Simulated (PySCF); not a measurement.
# How methods differ on the ionisation energy of U⁸¹⁺

U⁸¹⁺ [Ne] 3s1 (2S) → U⁸²⁺ [Ne] (1S), as a difference of total energies. Computed with PySCF 2.14 in an even-tempered Gaussian basis (16 s from 30 bohr⁻², ratio 2.5; 10 p from 38 bohr⁻², ratio 2.5; 4 d from 140 bohr⁻², ratio 2.7; 4 f from 210 bohr⁻², ratio 2.7), with no relativity, point nucleus. Correlated levels: outer shells: 1s2 frozen; virtual orbitals above 40 to 60 times the deepest correlated orbital energy dropped. The calculations carry no spin-orbit coupling.

```csv
method,ionisation energy (eV)
UHF,10692.5
MP2 (outer shells),10693.2
SCS-MP2 (outer shells),10693.0
CCSD (outer shells),10693.2
CCSD(T) (outer shells),10693.2
```

The gap to the reference is mostly relativistic.

For comparison: 12160 ± 160 eV (theoretical estimate listed by NIST; NIST Atomic Spectra Database, ionization energies).
